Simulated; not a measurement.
The gradient vanishes at this geometry of SnH2(CH3)2.

```xyz
11

Sn     0.4197     0.7269     0.0019
C     -0.2037    -0.3529     1.7677
H     -1.2883    -0.4575     1.7714
H      0.2480    -1.3445     1.7714
H      0.1041     0.1802     2.6663
C     -0.2010    -0.3481    -1.7736
H      0.6676    -0.6166    -2.3729
H     -0.7262    -1.2577    -1.4839
H     -0.8678     0.2699    -2.3729
H      2.1304     0.9035     0.0124
H     -0.2828     2.2967     0.0124
```
Charge 0, spin multiplicity 1.

Task: Is this stationary point a minimum or a saddle point for B3LYP (VWN5)-D3(BJ)/def2-TZVP with def2 ECPs, restricted? Give the evidence from the Hessian.

Result: First-order saddle, 92i cm⁻¹. Vibrational wavenumbers (cm⁻¹): 92i, 94, 137, 340, 491, 509, 516, 570, 722, 761, 781, 791 (the lowest ones). The lowest imaginary mode moves mainly H7, H9, H8. Stepping along it and relaxing lowers the energy by 0.48 kcal/mol: the bonds are kept, in a shape that is tetrahedral (that point against this one: another conformation, C–Sn–C–H torsions 60/180° against 0/60/120/180°), and the point group is then C2v (minimum). The finite-difference Hessian keeps the D3 coordination weights fixed.
